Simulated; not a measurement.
A set of 12 reactions (hydrogenolysis), with CCSD(T)/CBS values in kJ/mol:

| reaction | ΔE |
| --- | --- |
| `O[SiH2]C(O)Br` + H₂ → `OC([SiH3])Br` + H₂O | 76.8 |
| `FC(F)(F)C[O][Ge]([Cl])([Cl])[Cl]` + H₂ → `C[O][Ge]([Cl])([Cl])[Cl]` + `FC(F)F` | -42.0 |
| `COC(O)(O)S` + H₂ → `COC(O)O` + H₂S | -70.6 |
| `[SiH3][O][Al]([Cl])[O][SiH3]` + H₂ → `[SiH3][O][AlH][O][SiH3]` + HCl | 138.7 |
| `F[SiH](Cl)[GeH2][Cl]` + H₂ → `F[SiH](Cl)[GeH3]` + HCl | 45.7 |
| `C[B](F)[GeH2][Cl]` + H₂ → `C[BH][GeH2][Cl]` + H–F | 119.4 |
| `COCCO` + H₂ → `COC` + CH₃OH | -28.9 |
| `C=[CH][In]([CH3])[F]` + H₂ → `C=[CH][InH][F]` + CH₄ | -34.0 |
| `COC(O)(O)S` + H₂ → `COC(O)S` + H₂O | -50.4 |
| `F[Si]([SiH3])(Cl)Br` + H₂ → `F[SiH]([SiH3])Cl` + HBr | 83.5 |
| `S[SiH2][O][GeH3]` + H₂ → `[SiH3]S` + `[OH][GeH3]` | 102.5 |
| `C[SiH2]C(C)F` + H₂ → `CC(F)[SiH3]` + CH₄ | -22.9 |

Computed with an electronic-structure code on PBE0-D4/def2-TZVP structures; ΔE is electronic, products minus reactants. CCSD(T)/CBS is the MP2 limit (def2-TZVPP, def2-QZVPP) plus CCSD(T) − MP2 in def2-TZVPP, frozen cores. This one scheme is used for every species. DFT in def2-TZVPP. B3LYP here is the variant with VWN-RPA as its local correlation; programs differ in this. def2 core potentials past Kr. For Br, Ge, In outer-core shells are correlated without core-valence functions, which leaves a few kJ/mol of doubt a bond. Scalar relativity is left out up to krypton. Each species was taken in one conformer, which may not be the lowest.

(1) Give the mean, mean absolute and largest difference (level minus CCSD(T)/CBS, kJ/mol) for: PBE-D4, r2SCAN-D4, B3LYP-D4, ωB97X-V, B2PLYP, PBE0, B3LYP, HF/def2-TZVPP, MP2/def2-TZVPP, CCSD/def2-TZVPP, CCSD(T)/def2-TZVPP, HF/def2-QZVPP, SCS-MP2/def2-QZVPP, MP2/CBS(def2). (Estimate.)

The largest T1 diagnostic in the set is 0.015, for `C=[CH][InH][F]` (customary mark 0.02).

CCSD(T)/CBS is a level of theory with its own doubt, and the functionals carry their triple-zeta basis error, so these figures describe this set and don't rank the functionals.

Answers

(1) The calculation gave: 
```csv
level,mean,mean absolute,largest
PBE-D4,0.9,4.6,-10.5
r2SCAN-D4,5.0,6.0,14.8
B3LYP-D4,-0.1,4.2,10.2
ωB97X-V,-0.4,4.1,10.3
B2PLYP,-3.8,5.6,-9.1
PBE0,-6.5,7.0,-17.2
B3LYP,-8.8,10.2,-15.0
HF/def2-TZVPP,-16.0,16.0,-32.7
MP2/def2-TZVPP,3.9,4.1,5.8
CCSD/def2-TZVPP,-5.9,5.9,-13.0
CCSD(T)/def2-TZVPP,-1.7,2.9,-8.0
HF/def2-QZVPP,-16.2,16.2,-33.3
SCS-MP2/def2-QZVPP,-0.2,2.3,-5.2
MP2/CBS(def2),5.6,5.7,12.5
```

Wall times of runs on species here (2 to 14 atoms): PBE-D4/def2-TZVPP single point (33 runs), 0.1 to 4.8 s each on 2 to 4 threads, plus one NVIDIA H100 GPU for one of the runs; B3LYP-D4/def2-TZVPP single point (33 runs), 0.1 to 10 s each on 2 to 4 threads, plus one NVIDIA H100 GPU for one of the runs; MP2/def2-QZVPP single point (22 runs), 5.5 to 52 s each on 2 to 4 threads, plus one NVIDIA H100 GPU for 2 of the runs; PBE0-D4/def2-TZVP vibrational analysis (29 runs), 0.15 s to 5.1 min each on 2 to 4 threads, plus one NVIDIA H100 GPU for one of the runs. They ran on various AMD EPYC, Arm Neoverse and Intel Xeon processors (where recorded). Some hosts and some GPUs were shared with other jobs. The program was a development build.
